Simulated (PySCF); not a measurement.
[PySCF 2.14.0 with density-fitted response routines: coordinates at the GFN2-xTB level; NMR shieldings at PBE0/pcSseg-1/GIAO; no relativistic terms; gas phase; one conformer; equivalent nuclei averaged]

δ = σ(ref) − σ, references computed at the same level: ¹H, ¹³C vs TMS. Acid and N–H amide carbonyl carbons lie up to 10 ppm further downfield in solution (hydrogen bonding). Shifts are as computed. Against solution values, carbons near 30 ppm lie about +3 ppm off and those near 130 ppm about +5 ppm; carbons on Cl a further +6 ppm. Of 1211 compounds with measured shifts, 218 miss one by over three times the rms of a fit or turn the order of signals round; such compounds aren't used in these exercises. Groups on amide-type nitrogens are kept apart (slow C–N rotation). Carbons bonded to Cl come out too deshielded. OH and NH positions are gas-phase values without hydrogen bonding to other molecules.

(1) Order these molecules by the shift of their most shielded carbon-bound hydrogen, lowest δ first.
A. C#CCn1cpc(C=C)c1C
B. O=C=Nc1ccc(F)cc1
C. O=C(Cl)/C=C/[SiH3]

(2) How many ¹³C and ¹H signals does each give (equivalence by symmetry and fast rotation, but not about amide C–N or C=N bonds)? `O=C=Nc1ccc(F)cc1`, `O=C(O)C(=O)O`, `O=C(Cl)/C=C/[SiH3]`, `C#CCn1cpc(C=C)c1C`, `C=C(C)/C(F)=C/C(N)=O`

Results:

(1) A (1.92 ppm, hydrogen on a terminal alkyne carbon), C (6.73 ppm, hydrogen on an α carbon of a C=C–C=O unit), B (7.33 ppm, hydrogen on an aromatic CH).

(2) O=C=Nc1ccc(F)cc1: 5 C, 2 H; O=C(O)C(=O)O: 1 C, 1 H; O=C(Cl)/C=C/[SiH3]: 3 C, 3 H; C#CCn1cpc(C=C)c1C: 9 C, 7 H; C=C(C)/C(F)=C/C(N)=O: 6 C, 6 H.

Cost: 5 timed runs behind this (PBE0/pcSseg-1 NMR shielding; inputs of 8 to 21 atoms) took 16 s to 2.8 min of wall time each (median 43 s), on one thread of Intel Xeon at 2.7 GHz (where recorded). Some hosts were shared with other jobs, which can slow a run.
